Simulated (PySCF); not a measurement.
Compound: CH5GeNOSi.
SMILES: `N#[C][GeH2][O][SiH3]`

Torsions of this conformer, `[N:1]#[C:2][GeH2:3][O:4][SiH3:5]`: C2–Ge3–O4–Si5 -18°.

The closed-shell ground state was solved at several levels (PySCF, density fitting, gas phase). Isolated species at its PBE0-D3(BJ)/def2-SVP geometry (one conformer only). The calculation is non-relativistic and has no spin–orbit coupling, an omission that weighs most on germanium.

```csv
level,basis functions,HOMO (eV),LUMO (eV),gap (eV),dipole (D)
CAM-B3LYP/def2-SVPD,165,-10.30,-0.25,10.05,3.12
PBE0/pcSseg-1,141,-8.92,-1.16,7.76,2.98
```

Q: What might wB97X-D/pcSseg-2 (284 basis functions) give for the same quantities?

A: HOMO -10.83 eV, LUMO 0.48 eV, gap 11.31 eV, dipole 3.09 D.

Q: Over all these levels, which gives the widest orbital gap and which the narrowest?

A: wB97X-D/pcSseg-2 (range-separated hybrid) has the widest, 11.31 eV, and PBE0/pcSseg-1 (global hybrid, 25 % exact exchange) the narrowest, 7.76 eV. Functional and basis both differ between the two, so the spread mixes both effects.

Q: How far do the dipole and the HOMO energy spread over the levels?

A: The dipole runs from 2.98 to 3.12 D (mean 3.06 D) and the HOMO from -10.83 to -8.92 eV.

Wall time of the runs with 10 atoms in the input: PBE0/pcSseg-1 NMR shielding, 20 s; wB97X-D/pcSseg-2 NMR shielding, 78 s; TDDFT CAM-B3LYP/def2-SVPD, 3.4 min. They ran on one thread (processor not recorded). This isn't a like-for-like benchmark.
